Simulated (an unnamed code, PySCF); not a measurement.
Gas-phase reaction in SMILES: C[SiH](C)[SiH3] -> [CH2-][SiH](C)[SiH3] + H+
Each molecule is optimised on its own at B3LYP-D3(BJ)/def2-TZVP (unnamed code), one conformer each, not searched for the lowest. Frequencies are from the unnamed code or PySCF.

Wanted: gas-phase deprotonation energy (enthalpy at 298 K, with B3LYP-D3(BJ) rigid-rotor harmonic-oscillator terms), in kJ/mol. Cores are frozen in the correlated levels unless marked. Spin-orbit coupling is left out. Non-relativistic unless marked X2C. Anions need diffuse functions: aug- sets have them; def2-D sets add few; the other sets have none. Basis-set limits of correlation are two-point, X^-3; Hartree-Fock from the larger set.

```
level               program  gas-phase deprotonation energy (kJ/mol)
------------------  -------  ---------------------------------------
HF/6-31G*           unnamed                                   1695.2
HF/aug-cc-pV(D+d)Z  unnamed                                   1645.4
HF/aug-cc-pV(T+d)Z  unnamed                                   1649.6
HF/cc-pV(T+d)Z      unnamed                                   1662.9
```

### Question
What does CCSD(T)/CBS(aug-cc-pV(T+d)Z,aug-cc-pV(Q+d)Z) (unnamed code) give?

### Answer
1605.9 kJ/mol, so HF/cc-pV(T+d)Z differs from it by 57.0 kJ/mol.
